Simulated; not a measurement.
Gas-phase electronic energies from the program, PBE0-D4/def2-TZVP geometries. CCSD(T)/CBS is the MP2 limit (def2-TZVPP, def2-QZVPP) plus CCSD(T) − MP2 in def2-TZVPP, frozen cores. DFT in def2-TZVPP. One conformer a species, not always the lowest.

Reaction (ligand exchange at the Si–N bond): `C=CN(C)[SiH3]` + `N=C=C(O)F` → `OC(F)=C=N[SiH3]` + `C=CNC`

**Question.** Is it downhill or uphill in electronic energy at CCSD(T)/CBS, and by how much? (Estimate.)

**Answer.** The program gave: Uphill: ΔE = +0.08 eV.

**Question.** What do these levels give: PBE0-D4, ωB97M-V, B2PLYP, HF/def2-TZVPP, MP2/def2-TZVPP, CCSD(T)/def2-TZVPP? (Best estimate.)

**Answer.** The program gave: PBE0-D4 0.04, ωB97M-V 0.06, B2PLYP -0.01, HF/def2-TZVPP -0.10, MP2/def2-TZVPP 0.08, CCSD(T)/def2-TZVPP 0.09 eV.

Largest T1 diagnostic among the species: 0.014.

In def2-TZVPP, CCSD(T) changes the Hartree–Fock value by +0.19 eV (the triples alone add +0.02 eV) and MP2 changes it by +0.17 eV. The D4 term adds +0.08 eV with B3LYP and +0.04 eV with PBE0; it sums over pairs of atoms, weighted by their polarisabilities, and B3LYP, whose exchange is more repulsive, gets the larger term.

B3LYP here is the variant with VWN-RPA as its local correlation; programs differ in this.

Wall-clock times of runs on species here (7 to 14 atoms): PBE0-D4/def2-TZVPP single point (4 runs), 2.3 to 3.5 s each; CCSD(T)/def2-TZVPP single point (4 runs), 75 s to 3 min each. They ran on 2 to 4 threads of various Arm Neoverse and Intel Xeon processors (where recorded). Some hosts were shared, and the program was a development build.
